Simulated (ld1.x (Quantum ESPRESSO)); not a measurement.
# Pseudopotential generation for Bi: TM, PBE, scalar-relativistic.

ld1.x (Quantum ESPRESSO) 7.5 was run on this input:

```
&input
   title='Bi', zed=83., rel=1, dft='PBE', iswitch=3,
   config='[Xe] 4f14 5d10 6s2 6p3',
   nld=3, rlderiv=2.50, eminld=-4.0, emaxld=5.0, deld=0.02
 /
 &inputp
   pseudotype=2, tm=.true., lloc=1,
   nlcc=.false.,
   file_pseudopw='Bi.UPF', file_wfcaegen='ae.wfc', file_wfcncgen='nc.wfc', file_beta='beta', file_chi='chi'
 /
3
6S  1  0   2.00   0.00  1.50  1.50  0.0
5D  3  2  10.00   0.00  2.05  2.05  0.0
6P  2  1   3.00   0.00  2.30  2.30  0.0
 &test
   configts(1)='5d10 6s2 6p3'
 /
```

Command:

```bash
ld1.x < Bi.in > Bi.out
```

The program printed (shortened: banner, matrices, multipoles, cross overlaps and the repeated all-electron block are left out):

```
Program LD1 v.7.5
     --------------------------- All-electron run ----------------------------

     Bi
     scalar relativistic calculation

     atomic number is 83.00
     dft =PBE   lsd =0 sic =0 latt =0  beta=0.20 tr2=1.0E-14
     Exchange-correlation= PBE
                           (   1   4   3   4   0   0   0)
     mesh =1283 r(mesh) = 100.09897 a.u. xmin = -7.00 dx = 0.01250
     1 Ry =  13.60569312 eV, c = 137.03599908

     n l     nl                  e(Ry)          e(Ha)          e(eV)
     1 0     1S 1( 2.00)     -6665.5073     -3332.7537    -90688.8472
     2 0     2S 1( 2.00)     -1197.5885      -598.7943    -16294.0217
     2 1     2P 1( 6.00)     -1024.1629      -512.0815    -13934.4465
     3 0     3S 1( 2.00)      -289.0843      -144.5421     -3933.1922
     3 1     3P 1( 6.00)      -239.5522      -119.7761     -3259.2741
     4 0     4S 1( 2.00)       -66.3549       -33.1775      -902.8047
     4 1     4P 1( 6.00)       -50.1307       -25.0653      -682.0624
     3 2     3D 1(10.00)      -189.8837       -94.9419     -2583.5000
     5 0     5S 1( 2.00)       -11.5973        -5.7987      -157.7897
     5 1     5P 1( 6.00)        -7.0454        -3.5227       -95.8579
     4 2     4D 1(10.00)       -31.6089       -15.8044      -430.0605
     4 3     4F 1(14.00)       -11.2154        -5.6077      -152.5933
     5 2     5D 1(10.00)        -1.9905        -0.9953       -27.0822
     6 0     6S 1( 2.00)        -1.0640        -0.5320       -14.4766
     6 1     6P 1( 3.00)        -0.3359        -0.1680        -4.5707

     final scf error:  3.7E-15 reached in  29 iterations

     Etot =  -43061.551493 Ry,  -21530.775746 Ha, -585882.255011 eV

     Ekin =   48864.622193 Ry,   24432.311096 Ha,  664837.054128 eV
     Encl = -107661.855134 Ry,  -53830.927567 Ha,-1464814.162009 eV
     Eh   =   16524.784288 Ry,    8262.392144 Ha,  224831.143949 eV
     Exc  =    -789.102840 Ry,    -394.551420 Ha,  -10736.291080 eV

     normalization and overlap integrals

     s(1S/1S) =  1.000000  <r> =   0.0158  <r2> =    0.0003  r(max) =   0.0096
     s(2S/2S) =  1.000000  <r> =   0.0665  <r2> =    0.0052  r(max) =   0.0561
     s(2P/2P) =  1.000000  <r> =   0.0605  <r2> =    0.0045  r(max) =   0.0471
     s(3S/3S) =  1.000000  <r> =   0.1716  <r2> =    0.0337  r(max) =   0.1582
     s(3P/3P) =  1.000000  <r> =   0.1737  <r2> =    0.0350  r(max) =   0.1582
     s(4S/4S) =  1.000000  <r> =   0.3770  <r2> =    0.1603  r(max) =   0.3565
     s(4P/4P) =  1.000000  <r> =   0.4026  <r2> =    0.1841  r(max) =   0.3748
     s(3D/3D) =  1.000000  <r> =   0.1575  <r2> =    0.0290  r(max) =   0.1295
     s(5S/5S) =  1.000000  <r> =   0.8309  <r2> =    0.7730  r(max) =   0.7739
     s(5P/5P) =  1.000000  <r> =   0.9481  <r2> =    1.0130  r(max) =   0.8553
     s(4D/4D) =  1.000000  <r> =   0.4225  <r2> =    0.2059  r(max) =   0.3795
     s(4F/4F) =  1.000000  <r> =   0.4410  <r2> =    0.2322  r(max) =   0.3434
     s(5D/5D) =  1.000000  <r> =   1.2346  <r2> =    1.7660  r(max) =   1.0316
     s(6S/6S) =  1.000000  <r> =   2.1725  <r2> =    5.3476  r(max) =   1.8798
     s(6P/6P) =  1.000000  <r> =   3.0603  <r2> =   10.8777  r(max) =   2.4441

     ------------------------ End of All-electron run ------------------------

     --------------------- Generating NC pseudopotential ---------------------

      Generating local pot.: lloc=1, matching radius rcloc =   2.3000

      Wfc   6S  rcut= 1.501  Using Troullier-Martins method

      Wfc   5D  rcut= 2.026  Using Troullier-Martins method

     ------------------- End of pseudopotential generation -------------------

     Computing logarithmic derivative in   2.49036
     Computing logarithmic derivative in   2.49036
     Computing the partial wave expansion
     R is outside the sphere for l=    0 j= 0.00
       no projector for channel:   1
     R is outside the sphere for l=    2 j= 0.00

     ---------------------- Testing the pseudopotential ----------------------

     Bi
     scalar relativistic calculation

     atomic number is 83.00   valence charge is 15.00
     dft =PBE   lsd =0 sic =0 latt =0  beta=0.20 tr2=1.0E-14
     mesh =1283 r(mesh) = 100.09897 xmin = -7.00 dx = 0.01250

     n l     nl             e AE (Ry)        e PS (Ry)    De AE-PS (Ry)
     3 2     5D   1(10.00)       -1.99050       -1.99050        0.00000
     1 0     6S   1( 2.00)       -1.06401       -1.06400       -0.00001
     2 1     6P   1( 3.00)       -0.33594       -0.33594        0.00000

     eps = 2.8E-15  iter = 13

     Etot =  -43061.551493 Ry,  -21530.775746 Ha, -585882.255011 eV
     Etotps =  -140.874260 Ry,     -70.437130 Ha,   -1916.691956 eV

     Ekin =      78.821614 Ry,      39.410807 Ha,    1072.422689 eV
     Encl =    -232.871375 Ry,    -116.435687 Ha,   -3168.376460 eV
     Ehrt =     122.618051 Ry,      61.309026 Ha,    1668.303579 eV
     Ecxc =     -15.958640 Ry,      -7.979320 Ha,    -217.128354 eV
     Epseu=     -93.483911 Ry,     -46.741956 Ha,   -1271.913409 eV

     ---------------------- End of pseudopotential test ----------------------
```

Generation and configuration tests took about 2.2 s on one core of a shared server CPU.
